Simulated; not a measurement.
The gradient vanishes at this geometry of [ScF3]+.

```xyz
4

Sc    -0.0298    -0.4751    -0.5169
F     -1.5951    -1.0028     0.0646
F      0.3707     1.4036    -0.3594
F      1.2541     0.0743     0.8116
```
Charge +1, spin multiplicity 2.

### Question
A frequency calculation with PBE0/def2-TZVP, unrestricted follows. What does it show?

### Answer
Minimum. Vibrational wavenumbers (cm⁻¹): 112, 132, 339, 348, 638, 822. No other multiplicity that converged ends lower. At this point <S²> = 0.76.
